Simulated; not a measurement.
The gradient vanishes at this geometry of C3H9B2 (point group C1).

```xyz
14

C      1.4641     0.7817     0.2227
C     -1.7580     0.6033    -0.5222
B     -0.6407    -1.7405     0.9714
B     -0.8245    -0.4991     0.0721
C      0.7927    -0.5263    -0.2258
H      1.3700     0.9187     1.3098
H      2.5365     0.7871    -0.0248
H      0.9978     1.6505    -0.2626
H     -2.8249     0.3526    -0.4569
H     -1.6175     1.5495     0.0301
H     -1.5155     0.8310    -1.5736
H     -0.2126    -2.6661     1.5835
H      1.3632    -1.3787     0.1967
H      0.8693    -0.6638    -1.3203
```
Charge 0, spin multiplicity 2.

Q: Minimum or saddle, according to PBE-D3(BJ)/def2-TZVP, unrestricted?

A: Minimum. Harmonic wavenumbers (cm⁻¹): 66, 100, 140, 198, 204, 302, 374, 470, 654, 673, 772, 780, 809, 884, 938, 958, 1010, 1187, 1239, 1266, 1348, 1373, 1387, 1412, 1420, 1446, 1448, 2698, 2904, 2948, 2949, 2966, 3000, 3032, 3046, 3050. The finite-difference Hessian keeps the D3 coordination weights fixed. Another start of this set ends 63.8 kJ/mol lower at this level (bonds 1 B–B, 4 B–C, 4 B–H, 1 C–C, 6 C–H; C1). At this point <S²> = 0.75.
